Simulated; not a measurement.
Problem. Pa2+, configuration [Rn] 5f2 6d1. All-electron calculation, Dirac Kohn-Sham, PBEsol, spin-unpolarised, spherical densities, point nucleus; open shells fill j = l - 1/2 first. Program: a radial shooting solver on a logarithmic mesh with Libxc functionals. Some entries of the table are withheld. Estimate them.

| orbital | occ. | eigenvalue (eV) | <r> (bohr) | r(max) (bohr) |
|---|---|---|---|---|
| 1s1/2 | 2 | -112770.0 | 0.01386 | 0.008274 |
| 2s1/2 | 2 | -20982.67 | 0.05746 | 0.04934 |
| 2p1/2 | 2 | -20222.58 | 0.04661 | 0.03532 |
| 2p3/2 | 4 | -16596.85 | 0.05670 | 0.04413 |
| 3s1/2 | 2 | -5284.686 | 0.1496 | 0.1392 |
| 3p1/2 | 2 | -4940.251 | 0.1406 | 0.1290 |
| 3p3/2 | 4 | -4107.332 | 0.1588 | 0.1465 |
| 3d3/2 | 4 | -3561.238 | 0.1370 | 0.1128 |
| 3d5/2 | 6 | -3391.322 | 0.1424 | 0.1174 |
| 4s1/2 | 2 | -1344.943 | 0.3257 | 0.3101 |
| 4p1/2 | 2 | -1190.545 | 0.3243 | 0.3062 |
| 4p3/2 | 4 | -974.5415 | 0.3606 | 0.3405 |
| 4d3/2 | 4 | -728.4203 | 0.3580 | 0.3284 |
| 4d5/2 | 6 | -688.5970 | 0.3689 | 0.3383 |
| 4f5/2 | 6 | -365.3489 | (1) | 0.2886 |
| 4f7/2 | 8 | -355.0834 | (2) | 0.2930 |
| 5s1/2 | 2 | -305.6429 | 0.6825 | 0.6471 |
| 5p1/2 | 2 | -246.3374 | 0.7116 | 0.6670 |
| 5p3/2 | 4 | -195.9783 | 0.7911 | 0.7391 |
| 5d3/2 | 4 | -109.4667 | 0.8919 | 0.8028 |
| 5d5/2 | 6 | -102.0530 | 0.9205 | 0.8268 |
| 6s1/2 | 2 | -58.0792 | 1.512 | 1.386 |
| 6p1/2 | 2 | -41.1493 | 1.692 | 1.518 |
| 6p3/2 | 4 | -32.9191 | 1.918 | 1.711 |
| 5f5/2 | 2 | -15.1198 | 1.530 | 1.104 |
| 7s1/2 | 0 | -14.4466 | (3) | 3.258 |
| 5f7/2 | 0 | -14.4019 | 1.574 | 1.127 |
| 6d3/2 | 1 | (4) | 2.743 | 2.298 |
| 6d5/2 | 0 | (5) | 2.848 | 2.386 |
| 7p1/2 | 0 | -10.7082 | (6) | 3.844 |
| 7p3/2 | 0 | -9.4709 | (7) | 4.320 |

Solution. 
(1) 4f5/2 <r> (bohr): 0.3597
(2) 4f7/2 <r> (bohr): 0.3652
(3) 7s1/2 <r> (bohr): 3.587
(4) 6d3/2 eigenvalue (eV): -14.2307
(5) 6d5/2 eigenvalue (eV): -13.5853
(6) 7p1/2 <r> (bohr): 4.242
(7) 7p3/2 <r> (bohr): 4.708

Timing: the calculation behind this took 0.26 s of wall time on one thread (processor not recorded).
